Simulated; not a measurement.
Reactions of `C[O][Al]([OH])[F]`.

Gas-phase electronic energies from the program, PBE0-D4/def2-TZVP geometries. CCSD(T)/CBS is the MP2 limit (def2-TZVPP, def2-QZVPP) plus CCSD(T) − MP2 in def2-TZVPP, frozen cores. Small cases extrapolate CCSD(T) itself. No spin–orbit coupling; open shells (•) take unrestricted orbitals. Spin–orbit coupling would lower the free atoms: a little for Al, C, F, O. One conformer a species, not always the lowest.

(1) Order these by ΔE at CCSD(T)/CBS, lowest first. (Best estimate.)
A. `C[O][Al]([OH])[F]` + NH₃ → `[NH2][Al]([OH])[F]` + CH₃OH
B. `C[O][Al]([OH])[F]` → Al• + C• + F• + 4 H• + 2 O•
C. `C[O][Al]([OH])[F]` + H₂ → `C[O][AlH][F]` + H₂O
D. `C[O][Al]([OH])[F]` → `C[O][Al][OH]`• + F•
E. `C[O][Al]([OH])[F]` + HCl → `C[O][Al]([OH])[Cl]` + H–F
F. `C[O][Al]([OH])[F]` + `O[SiH3]` → `C[O][Al]([F])[O][SiH3]` + H₂O
G. `C[O][Al]([OH])[F]` + H₂S → `C[O][Al]([OH])[SH]` + H–F

Largest T1 diagnostic: 0.018, for Al•.

Extrapolated directly: `C[O][Al]([OH])[F]` → Al• + C• + F• + 4 H• + 2 O•.

Answers

(1) F (-25.5 kJ/mol), E (+17.8 kJ/mol), A (+42.0 kJ/mol), G (+71.2 kJ/mol), C (+107.4 kJ/mol), D (+674.8 kJ/mol), B (+3645.4 kJ/mol).

Wall times of runs on species here: PBE0-D4/def2-TZVP vibrational analysis (14 runs), 0.15 s to 4 min each. They ran on 2 to 4 threads of various AMD EPYC, Arm Neoverse and Intel Xeon processors (where recorded). Some shared hosts; development build.
